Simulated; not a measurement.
Excited configurations of Rf3+: one electron is placed in a higher orbital outside [Rn] 5f14. The ground configuration is [Rn] 5f14 7s1. All-electron calculation, Dirac Kohn-Sham, PBE, spin-unpolarised, spherical densities, point nucleus; open shells are shared between the two j in proportion to 2j + 1. Program: a radial shooting solver on a logarithmic mesh with Libxc functionals. Excitation = E - E(ground); binding = E(ion) - E, where the ion is the core of charge +4; n* = 4/sqrt(2 binding) in atomic units, and the quantum defect is n - n*. Eigenvalue and <r> are those of j = l + 1/2.

outer orbital  excitation (eV)  binding (eV)     n*  quantum defect  eigenvalue (eV)  <r> (bohr)
6d                       1.412        30.624  2.666           3.334          -24.917       2.212
6f                      18.082        13.953  3.950           2.050          -11.634       4.377
7p                       8.424        23.611  3.036           3.964          -19.467       3.567
7d                      16.699        15.337  3.768           3.232          -13.265       4.839

Estimate the row for 7f.

Answer. excitation (eV) 22.833; binding (eV) 9.202; n* 4.864; quantum defect 2.136; eigenvalue (eV) -7.975; <r> (bohr) 7.574. The Delta-SCF ionisation energy is 32.035 eV (NIST Atomic Spectra Database: 31.87 eV, theoretical). Self-interaction in the functional shifts the binding energies and quantum defects, so they are the method's values and not measured ones. Spin polarisation and multiplet splitting are left out, so open shells lie too high by an amount that depends on their filling.

Beside tabulated values, note that spin-unpolarised runs miss the spin-polarisation part of the exchange energy of open shells.

Run times: 7 timed runs behind this took 0.21 to 0.25 s of wall time each (median 0.24 s), on one thread (processor not recorded).
